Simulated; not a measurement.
The radium ion Ra50+, 38 electrons, occupied as [Kr] 4d2 (the NIST ground configuration). Calculated with a radial shooting solver on a logarithmic mesh with Libxc functionals: scalar-relativistic Kohn-Sham, SCAN, spin-polarised, spherical densities, finite nucleus; open shells are filled with parallel spins first (spin-orbit coupling, left out, can overturn this in heavy ions); meta-GGA in the generalised Kohn-Sham scheme; Fermi nuclear charge, rms radius 5.7211 fm.

Unscreened Slater integrals over Kohn-Sham orbitals (eV). They are taken over the spin-up orbitals.

| integral | value |
|---|---|
| F0(4d,4d) | 75.207 |
| F2(4d,4d) | 38.257 |
| F4(4d,4d) | 26.121 |
| F0(4d,4p) | 74.749 |
| F2(4d,4p) | 38.173 |
| G1(4d,4p) | 47.184 |
| G3(4d,4p) | 30.358 |
| F0(4d,4s) | 76.235 |
| G2(4d,4s) | 37.946 |
| F0(4d,3d) | 96.003 |
| F2(4d,3d) | 29.058 |
| F4(4d,3d) | 14.732 |
| G0(4d,3d) | 9.1454 |
| G2(4d,3d) | 11.819 |
| G4(4d,3d) | 9.3663 |
| F0(4p,4p) | 74.539 |
| F2(4p,4p) | 38.715 |
| F0(4p,4s) | 75.960 |
| G1(4p,4s) | 51.022 |
| F0(4p,3d) | 94.300 |
| F2(4p,3d) | 27.456 |
| G1(4p,3d) | 8.8437 |
| G3(4p,3d) | 8.9962 |
| F0(4s,4s) | 77.540 |
| F0(4s,3d) | 96.933 |
| G2(4s,3d) | 9.3894 |
| F0(3d,3d) | 171.69 |
| F2(3d,3d) | 87.995 |
| F4(3d,3d) | 56.739 |

Derived for the open shells (J is the average intra-shell exchange parameter used in DFT+U). 4d: Racah B = F2/49 - 5 F4/441 = 0.4846 eV, C = 35 F4/441 = 2.073 eV, C/B = 4.28, F4/F2 = 0.683, J = (F2 + F4)/14 = 4.598 eV.

Timing: the calculation behind this took 0.16 s on one thread (processor not recorded).
